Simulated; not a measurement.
**One elementary step**

Start structure (C2H7BO, closed shell), relaxed at PBE0-D4/def2-TZVP:

| atom | x (Å) | y (Å) | z (Å) |
| --- | --- | --- | --- |
| B1 | -0.8656 | 1.3263 | -1.1694 |
| O2 | -0.9537 | 0.4317 | -0.1777 |
| C3 | -0.0744 | -0.6805 | -0.0782 |
| C4 | 0.7672 | -0.5692 | 1.1688 |
| H5 | 0.1343 | -0.4906 | 2.0546 |
| H6 | -1.6467 | 2.2330 | -1.1550 |
| H7 | -0.0284 | 1.2017 | -2.0257 |
| H8 | -0.6975 | -1.5785 | -0.0426 |
| H9 | 0.5526 | -0.7333 | -0.9751 |
| H10 | 1.4011 | -1.4527 | 1.2745 |
| H11 | 1.4109 | 0.3121 | 1.1260 |

The step: C₂H₇BO ([BH2][O][CH2][CH3]) → BH₃O ([BH2][OH]) + C₂H₄ (C=C); bonds formed: O2–H5; bonds broken: O2–C3, C4–H5. Program: an electronic-structure code. Basis: def2-TZVPP and def2-QZVPP. Cores are frozen in the correlated methods. Extrapolation: Hartree–Fock as exp(−7.88 √X), correlation as X^−2.97. Energies below are by CCSD(T) at an estimated basis limit (MP2 extrapolated from triple and quadruple zeta, plus CCSD(T) − MP2 in triple zeta).

Task: What are the electronic barrier and the energy of the step, from the start structure to the end structure? (To be estimated.)

Result: Computed: Barrier 70.20 kcal/mol; step energy 13.01 kcal/mol (uphill); reverse barrier, their difference, 57.19 kcal/mol. Barrier and step energy count from the start structure, the reverse barrier from the end structure.

The saddle point: One imaginary mode of 1565i cm⁻¹.
| pair | start (Å) | saddle (Å) | end (Å) |
| --- | --- | --- | --- |
| O2–H5 | 2.65 | 1.35 | 0.97 |
| O2–C3 | 1.42 | 2.05 | 3.31 |
| C4–H5 | 1.09 | 1.31 | 2.38 |

Zero-point energy (harmonic, PBE0-D4): ZPE is 57.94 kcal/mol at the start and 52.15 kcal/mol at the saddle, so the barrier goes from 70.20 to 64.42 kcal/mol.

No T1 diagnostic of these runs exceeds 0.024.

Labels in which every atom is bracketed show which atoms are joined, not bond orders.

For scale, one of the runs: CCSD(T)/def2-TZVPP, 222 basis functions (an equivalent command: `dft run in.yaml --threads 4`). Time: 68 s of wall clock on 4 CPU threads; the host was shared. Peak host memory: 3.7 GiB.
